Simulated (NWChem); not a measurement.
B2H6; SMILES of its parts B.B

```xyz
8

B      0.0000     0.8812     0.0000
B      0.0000    -0.8812     0.0000
H      0.0000     0.0000     0.9937
H      1.0513     1.4670     0.0000
H     -1.0513     1.4670     0.0000
H      0.0000     0.0000    -0.9937
H      1.0513    -1.4670     0.0000
H     -1.0513    -1.4670     0.0000
```
Atoms are numbered in this order, from 1.

All runs: NWChem. Pople sets run with spherical d functions. All runs use the structure optimised with PBE0/def2-SVP. B3LYP is NWChem's, with the RPA form of VWN correlation. GIAO values for the isolated, static molecule; σ is the absolute isotropic shielding, δ = σ(reference) − σ with the isolated reference molecule computed at the same levels (11B: boron trifluoride, 1H: tetramethylsilane).

```json
[
 {"level": "B3LYP/6-311G**", "δ B1 (ppm)": "…", "δ H3 (ppm)": "…", "δ H4 (ppm)": "4.67"},
 {"level": "PBE/pcSseg-1", "δ B1 (ppm)": "8.1", "δ H3 (ppm)": "-0.47", "δ H4 (ppm)": "4.80"},
 {"level": "BHandHLYP/pcSseg-1", "δ B1 (ppm)": "5.6", "δ H3 (ppm)": "-0.84", "δ H4 (ppm)": "4.27"},
 {"level": "KT2/pcSseg-1", "δ B1 (ppm)": "7.1", "δ H3 (ppm)": "-0.50", "δ H4 (ppm)": "4.65"}
]
```

**Question.** Complete the blanks.

**Answer.** 
- B3LYP/6-311G**, δ B1 (ppm): 9.3
- B3LYP/6-311G**, δ H3 (ppm): -0.33
